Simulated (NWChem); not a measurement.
|  | SMILES | formula | geometry optimised at |
|---|---|---|---|
| A | C=C[SiH](N)Cl | C2H6ClNSi | B3LYP/6-31G* (spherical d) |
| B | CB(O)I | CH4BIO | PBE-D3(BJ)/def2-SVP |
| C | [O]=[Cr](=[S])([SH])[SH] | CrH2S3O | PBE-D3(BJ)/def2-SVP |
| D | [SeH]Br | HSeBr | PBE0-D3(BJ)/def2-TZVP |

**Question.** Rank by dipole moment, lowest first, as NWChem gives it at LRC-wPBEh/def2-SVP; def2 core potentials past Kr. Flexible species stand in one conformer each, which need not be the lowest.

**Answer.** B (1.01 D), D (1.32 D), A (1.98 D), C (2.77 D)
